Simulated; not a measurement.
Basis sets compared for Ga(TeMe2)H3 (C₂H₉GaTe). Total charge 0; singlet. Geometry PBE-D4/def2-SVP. The program on 2 threads of AMD EPYC 7R13 on a shared host; times are rough, and most runs start from earlier orbitals.

```xyz
13

Ga   -0.3044    1.1769    1.8698
Te   -0.4254    0.8221   -0.8973
C    -1.3322   -1.1440   -0.7786
C     1.6008    0.0629   -1.0363
H    -0.8663   -1.6800    0.0688
H    -1.1867   -1.6796   -1.7341
H    -2.4099   -0.9924   -0.5827
H     1.7745   -0.6004   -0.1691
H     1.7341   -0.4709   -1.9947
H     2.2767    0.9365   -0.9843
H    -1.8385    1.4640    2.1630
H     0.7193    2.3914    1.9093
H     0.2580   -0.2865    2.1661
```

In the def2 sets Te takes a core potential; there is no spin–orbit coupling.

Binding counts from free atoms (Ga doublet, Te triplet, C triplet, H doublet) in the same basis, without a counterpoise term.

```csv
level,functions,energy (Eh),HOMO (eV),LUMO (eV),binding per atom (eV),wall time
PBE-D4/def2-SVP,131,-2273.7477,-6.02,-1.83,3.19,2 s
PBE-D4/def2-TZVP (with forces),214,-2274.1016,-6.05,-1.99,3.19,4 s
B97M-V/def2-TZVP,214,-2274.1435,-6.34,-1.85,3.18,14 s
PBE0-D4/def2-SVP,131,-2273.8277,-7.07,-1.01,3.17,3.3 s
PBE0-D4/def2-TZVP,214,-2274.1764,-7.07,-1.16,3.16,6 s
```

(1) Estimate the rows for PBE-D4/def2-TZVPD, B97M-V/def2-TZVPD, PBE0-D4/def2-TZVPD.

Answers

(1) 
| level | functions | energy (Eh) | HOMO (eV) | LUMO (eV) | binding per atom (eV) | wall time |
| --- | --- | --- | --- | --- | --- | --- |
| PBE-D4/def2-TZVPD | 268 | -2274.1027 | -6.06 | -2.04 | 3.19 | 4.9 s |
| B97M-V/def2-TZVPD | 268 | -2274.1444 | -6.35 | -1.90 | 3.18 | 19 s |
| PBE0-D4/def2-TZVPD | 268 | -2274.1774 | -7.07 | -1.24 | 3.16 | 8 s |
